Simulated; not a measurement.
`NB(O)[SiH2]Cl`. Total charge 0; spin multiplicity 1.

```xyz
10

N    -1.3944    0.6493    0.5974
B    -0.1912    0.6466   -0.1066
O     0.1998    1.8076   -0.7280
Si    0.8860   -1.0749   -0.1560
Cl   -0.1239   -2.5282    0.9285
H    -1.7423   -0.1628    1.0758
H    -1.9815    1.4651    0.6658
H     1.0321    1.7527   -1.1968
H     1.0764   -1.6130   -1.5306
H     2.2388   -0.9424    0.4504
```

Problem. What are the harmonic wavenumbers in cm⁻¹ at PBE0-D4/def2-TZVP (finite differences of forces, unscaled)? (An estimate is asked.)

Solution. The calculation gave: 41, 111, 269, 313, 343, 440, 518, 522, 567, 586, 637, 702, 821, 916, 946, 1010, 1271, 1412, 1626, 2208, 2212, 3608, 3719, 3930.

Problem. Is this a minimum?

Solution. Yes, all 24 modes are real.

Problem. Give the ideal-gas thermochemistry at 298.15 K and 1 bar (rigid rotor, harmonic oscillator; point group Cs, symmetry number 1).

Solution. Zero-point energy 171.8 kJ/mol; H(298) − E = 193.1 kJ/mol; entropy 353.8 J/(mol·K), of which translation 167.4, rotation 115.6, vibration 70.8; G(298) − E = 87.6 kJ/mol. Modes under 100 cm⁻¹ are hindered rotations or soft bends, so the harmonic entropy is rough.

Problem. And at 400, 500, 600, 800 and 1000 K?

Solution. 
```json
{"T (K)": "400", "H − E (kJ/mol)": "205.6", "S (J/mol/K)": "389.8", "G − E (kJ/mol)": "49.7"}
{"T (K)": "500", "H − E (kJ/mol)": "219.6", "S (J/mol/K)": "421.0", "G − E (kJ/mol)": "9.1"}
{"T (K)": "600", "H − E (kJ/mol)": "235.0", "S (J/mol/K)": "449.0", "G − E (kJ/mol)": "-34.4"}
{"T (K)": "800", "H − E (kJ/mol)": "268.5", "S (J/mol/K)": "497.0", "G − E (kJ/mol)": "-129.2"}
{"T (K)": "1000", "H − E (kJ/mol)": "304.7", "S (J/mol/K)": "537.5", "G − E (kJ/mol)": "-232.7"}
```

Wall times of runs on this molecule (10 atoms): PBE0-D4/def2-TZVP relaxation, 26 s; PBE0-D4/def2-TZVP vibrational analysis, 2.1 min. They ran on 4 threads of Arm Neoverse V1. The hosts were shared, so the times are rough. The program was a development build.
